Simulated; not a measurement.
# Worked example: CH3NO + KNH2 → CH4N2O + KH

Species: CH3NO `NC=O`, singlet; KNH2 `[NH2][K]`, singlet; CH4N2O (urea) `NC(N)=O`, singlet; KH, singlet. The partners trade H for NH2: C–H and K–NH2 bonds give way to C–NH2 and K–H.

Shapes, held fixed at every level: PBE0-D4/def2-TZVP. Flexible molecules stand in one conformer, not always the lowest. Programs: an electronic-structure code. The zero-point and thermal change to 298 K, harmonic and unscaled (PBE0-D4/def2-TZVP), is -5.2 kJ/mol.

At CCSD(T)/def2-TZVPP; 1 Eh = 2625.50 kJ/mol:

| species | energy (Eh) |
| --- | --- |
| CH3NO | -169.647700 |
| KNH2 | -655.194821 |
| CH4N2O | -224.945166 |
| KH | -599.887822 |

Work out ΔH(298 K) of the reaction at this level.


1. Products less reactants: (-224.945166) + (-599.887822) − [(-169.647700) + (-655.194821)] = 0.009533 Eh = +25.0 kJ/mol.
2. With the thermal change: +25.0 + (-5.2) = +19.8 kJ/mol.

Other levels give -31.9 (HF/def2-SVP) to +17.6 kJ/mol (CCSD/def2-TZVPP). No measured value is set beside it here. Outer-core shells of K are correlated in most correlated rows, in sets that cover them unevenly. The median of the other levels is +8.1 kJ/mol.

Time and hardware: 24 timed runs behind this (inputs of 2 to 8 atoms) took 0.25 to 42 s of wall time each (median 2.5 s), on 2 to 4 threads of various AMD EPYC and Arm Neoverse processors (where recorded). Some hosts were shared with other jobs. The program was a development build.
